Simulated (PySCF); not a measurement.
Spinor energies of Pu⁹⁰⁺ (plutonium, charge +90)

Start: [He] 2s2. Calculated with PySCF 2.14 in an uncontracted even-tempered set (16 s from 23 bohr⁻², ratio 2.6; 14 p from 30 bohr⁻², ratio 2.6; 7 d from 31 bohr⁻², ratio 2.8; 4 f from 570 bohr⁻², ratio 2.8): generalised Hartree-Fock with the X2C-1e Hamiltonian and a Gaussian nucleus; spin-orbit coupling (SO) screened by Boettger's factors.

```json
{"spinor shell": "1s1/2", "electrons": "2", "ε, screened SO (eV)": "-135433.5", "weight of nominal j (screened SO)": "1.000", "rms radius, screened SO (bohr)": "0.0147"}
{"spinor shell": "2s1/2", "electrons": "2", "ε, screened SO (eV)": "-34212.3", "weight of nominal j (screened SO)": "1.000", "rms radius, screened SO (bohr)": "0.0577"}
```

```csv
quantity,screened SO
E (hartree),-12662.95752
M_J,0
⟨J²⟩,0.000
⟨L²⟩,0.000
⟨S²⟩,0.000
```

Breit and QED terms are absent; they matter most for the inner s and p1/2 levels.

Densities and radii are taken from the X2C orbitals without a picture-change correction, which distorts them close to the nucleus.
